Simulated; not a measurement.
Np1.25+, 91.75 electrons, occupied as [Rn] 5f(up 2, down 2) 6d(up 0.5, down 0.5) 7s(up 0.5, down 0.25) (fractional occupations, a model configuration). Calculated with a radial shooting solver on a logarithmic mesh with Libxc functionals: scalar-relativistic Kohn-Sham, PBE, spin-polarised, spherical densities, point nucleus.

Normalised radial functions P(r) = r R(r), r in bohr:

```
   r/bohr * 5f up, o 7s down (the largest magnitude, 0.888, reaches the edge; | marks zero, & curves that meet)
 0.003097                             *o
  0.00423                             *o
 0.005826                             *o
 0.007959                             *o
  0.01096                             *o
  0.01497                             &
  0.02062                            o*
  0.02817                           o *
   0.0388                           o *
  0.05343                            o|*
  0.07299                             |o*
   0.1005                             |  o *
   0.1373                             | o      *
   0.1891                           o |            *
   0.2583                         o   |            *
   0.3558                             o      *
    0.486                       *     |     o
   0.6693          *                  |  o
   0.9218  *                   o      |
    1.259   *                o        |
    1.734          *                  |o
    2.369                  *          |             o
    3.263                        *    |                  o
    4.457                           * |             o
    6.138                            *|     o
    8.386                             *o
    11.55                             &
```

5f up: eigenvalue -12.120 eV, 1 radial node at r = 0.428 bohr, <r> = 1.39 bohr, 90 % of the charge inside 2.26 bohr. 7s down: eigenvalue -10.738 eV, 6 radial nodes at r = 0.0151, 0.0621, 0.159, 0.349, 0.741, 1.70 bohr, <r> = 3.64 bohr, 90 % of the charge inside 5.23 bohr.

Timing: the calculation behind this took 0.33 s (wall time) on one thread (processor not recorded).
